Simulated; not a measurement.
One composition, many first guesses: CH9NSi2, drawn as C[Si@H](N)[SiH3]. Multiplicity 1 throughout.

Atoms are numbered as in this geometry, which each start damages in one way:

```xyz
13

C     -1.3087    -1.1916    -0.0522
Si    -0.0553     0.0726     0.5083
N     -0.7771     1.7072     0.4261
Si     1.7321    -0.0187    -0.8264
H     -1.6136    -0.9721    -1.0960
H     -2.1977    -1.1489     0.6099
H     -0.8589    -2.2044    -0.0032
H      0.3498    -0.2179     1.8915
H     -0.0604     2.3714     0.7950
H     -1.5737     1.7187     1.1014
H      1.3210     0.2680    -2.2086
H      2.7194     0.9789    -0.3884
H      2.3230    -1.3632    -0.7576
```
Charge 0, spin multiplicity 1.

Level of theory: PBE0/def2-TZVP, restricted as run.

```json
[
 {"": "A", "start": "every atom displaced at random, sigma 0.30 A", "first stationary point": "minimum", "final structure": "same bonds", "point group": "C1", "ΔE (kcal/mol)": "0.0"},
 {"": "B", "start": "all coordinates scaled by 1.20", "first stationary point": "minimum", "final structure": "same bonds", "point group": "C1", "ΔE (kcal/mol)": "0.0"},
 {"": "C", "start": "positions of C1 and Si2 exchanged", "first stationary point": "minimum", "final structure": "NC([SiH3])[SiH3]", "point group": "Cs", "ΔE (kcal/mol)": "35.5"},
 {"": "D", "start": "bond C1-H5 stretched by 1.4 A", "first stationary point": "minimum", "final structure": "same bonds", "point group": "C1", "ΔE (kcal/mol)": "0.0"},
 {"": "E", "start": "all coordinates scaled by 0.85", "first stationary point": "minimum", "final structure": "same bonds", "point group": "C1", "ΔE (kcal/mol)": "0.0"}
]
```

ΔE is the electronic energy of the final structure above the lowest one found. Bonds are judged by distance (1.2 times the sum of covalent radii, 1.32 for bridging hydrogen, 1.5 where pieces are held stiffly; atoms across a flat four-ring of two O, N, S or halogen bridges, and doubly bridged s-block atoms, are not joined). These are local relaxations, not a global search.
